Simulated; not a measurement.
One geometry of MnCl tetracyanoporphyrin (C24H8ClMnN8), several levels of theory.

```yaml
crystal:
  periodic: [false, false, false]
  atoms:
    - {symbol: N, position_ang: [3.330113, 5.026219, -0.058183]}
    - {symbol: C, position_ang: [2.685694, 4.054766, -0.057729]}
    - {symbol: C, position_ang: [1.896748, 2.864500, -0.064221]}
    - {symbol: C, position_ang: [2.574626, 1.635859, -0.066840]}
    - {symbol: C, position_ang: [4.008273, 1.510084, -0.071891]}
    - {symbol: C, position_ang: [4.279492, 0.172402, -0.070413]}
    - {symbol: C, position_ang: [3.008029, -0.501811, -0.064583]}
    - {symbol: N, position_ang: [1.975309, 0.401548, -0.075450]}
    - {symbol: C, position_ang: [2.862252, -1.897461, -0.059640]}
    - {symbol: C, position_ang: [4.052490, -2.686411, -0.050128]}
    - {symbol: N, position_ang: [5.024408, -3.330097, -0.047651]}
    - {symbol: C, position_ang: [1.633635, -2.575297, -0.063366]}
    - {symbol: C, position_ang: [1.507913, -4.008952, -0.068384]}
    - {symbol: C, position_ang: [0.170235, -4.280181, -0.067991]}
    - {symbol: C, position_ang: [-0.503958, -3.008700, -0.062668]}
    - {symbol: N, position_ang: [0.399376, -1.975953, -0.073105]}
    - {symbol: C, position_ang: [-1.899592, -2.862909, -0.058142]}
    - {symbol: C, position_ang: [-2.688533, -4.053142, -0.048630]}
    - {symbol: N, position_ang: [-3.332538, -5.024873, -0.046389]}
    - {symbol: C, position_ang: [-2.577405, -1.634259, -0.062593]}
    - {symbol: C, position_ang: [-4.011068, -1.508561, -0.067703]}
    - {symbol: C, position_ang: [-4.282308, -0.170879, -0.069694]}
    - {symbol: C, position_ang: [-3.010866, 0.503328, -0.065574]}
    - {symbol: N, position_ang: [-1.978074, -0.400014, -0.074203]}
    - {symbol: C, position_ang: [-2.865111, 1.898953, -0.063838]}
    - {symbol: C, position_ang: [-4.055365, 2.687909, -0.057800]}
    - {symbol: N, position_ang: [-5.026835, 3.332303, -0.058777]}
    - {symbol: C, position_ang: [-1.636473, 2.576842, -0.067730]}
    - {symbol: C, position_ang: [-1.510763, 4.010478, -0.074061]}
    - {symbol: C, position_ang: [-0.173073, 4.281703, -0.073982]}
    - {symbol: C, position_ang: [0.501138, 3.010263, -0.067721]}
    - {symbol: N, position_ang: [-0.402215, 1.977493, -0.076816]}
    - {symbol: H, position_ang: [4.704534, 2.347679, -0.077104]}
    - {symbol: H, position_ang: [5.247004, -0.327878, -0.074118]}
    - {symbol: H, position_ang: [2.345562, -4.705170, -0.072836]}
    - {symbol: H, position_ang: [-0.330087, -5.247664, -0.072043]}
    - {symbol: H, position_ang: [-4.707296, -2.346197, -0.070673]}
    - {symbol: H, position_ang: [-5.249809, 0.329429, -0.074624]}
    - {symbol: H, position_ang: [-2.348376, 4.706714, -0.079050]}
    - {symbol: H, position_ang: [0.327195, 5.249227, -0.078910]}
    - {symbol: Mn, position_ang: [-0.001353, 0.001073, 0.219592]}
    - {symbol: Cl, position_ang: [-0.000828, 0.003440, 2.487459]}
basis:
  gaussian: {orbitals: def2-SVP, fitting: {mean_field: def2-universal-jkfit}, initial_orbitals: start.molden}
magnetization: {spin_polarized: true, initial_magnetization: 4}
hamiltonian: {xc: {name: BLYP}, dispersion: d4}
scf: {omitted_lower_state_checks: [starts]}
output: {orbitals: {seedname: orbitals}}
```

The file start.molden holds the orbitals of an earlier run on this structure, at another level or in another basis.

```sh
$ dft run in.yaml --threads 2 --pin off --events-out ev --progress --plain --max-ram 22528MiB --backend cuda --devices 0, --max-vram 18GiB
```

Shortened log:

```
Functional definition: BLYP
2952 factors; integrals over basis functions are off by at most 1.8e-1 eV
mean field evaluation 1: about -80735.8691 eV, gradient 1.4e1 eV
mean field evaluation 2: about -80736.8325 eV, gradient 9.2e-1 eV
mean field evaluation 4: about -80736.8296 eV, gradient 2.2e-1 eV
mean field evaluation 8: about -80736.8299 eV, gradient 2.2e-5 eV
mean field -80736.82992799 eV, -2967.0237744648 hartree, gradient 2.2e-5 eV, S^2 6.032575; 0 other end points of the search recorded, 0 dependent functions left out
reference -80736.83062788 eV, -2967.0238001853 hartree; 127, 123 occupied and 410, 414 virtual orbitals, 2952 factors
Total energy: -80741.94584469 eV, -2967.2117809359 hartree
Checks for a lower state left out: starts
```

Hardware: 2 threads of AMD EPYC 7R13 on a shared host and a share (18 GiB) of an NVIDIA H100 80GB HBM3. Wall time 6 s, peak host memory 1.2 GiB.

The first input with `hamiltonian: {xc: {text: "exchange = 0.95*pbe_x + 0.05*exact_x\ncorrelation = pbe_c"}}` (abridged; 9 s):

```
Functional definition: unnamed
mean field -80693.16822864 eV, -2965.4192366087 hartree, gradient 1.1e-5 eV, S^2 6.040991
Total energy: -80693.16830314 eV, -2965.4192393463 hartree
Checks for a lower state left out: starts
```

First input, but with `gaussian: {orbitals: 6-31G}`, `hamiltonian: {xc: {name: B3LYP}, dispersion: d4}` (abridged; 13 s):

```
Functional definition: B3LYP
mean field evaluation 16: about -80768.0885 eV, gradient 7.3e-2 eV
mean field evaluation 32: about -80768.0886 eV, gradient 2.8e-4 eV
mean field -80768.08860079 eV, -2968.1725095024 hartree, gradient 6.1e-5 eV, S^2 6.040309
Total energy: -80771.94810540 eV, -2968.3143436806 hartree
Checks for a lower state left out: starts
```

As the first input, with `hamiltonian: {xc: pbe, dispersion: d4}` (abridged; 6.5 s):

```
Functional definition: PBE
mean field -80692.90803515 eV, -2965.4096746741 hartree, gradient 2.4e-5 eV, S^2 6.038126
Total energy: -80695.36656154 eV, -2965.5000238527 hartree
Checks for a lower state left out: starts
```

The first input with `hamiltonian: {xc: {text: "exchange = 0.50*pbe_x + 0.50*exact_x\ncorrelation = pbe_c"}}` (abridged; 18 s):

```
Functional definition: unnamed
mean field -80697.84028528 eV, -2965.5909315234 hartree, gradient 7.2e-6 eV, S^2 6.054385
Total energy: -80697.84032305 eV, -2965.5909329112 hartree
Checks for a lower state left out: starts
```

Geometry: r2SCAN-D4/def2-SVP.

The 6-31G sets use Cartesian d functions. B3LYP takes the VWN-RPA correlation. Single mean-field runs in def2-SVP are fitted with def2-universal-jkfit.
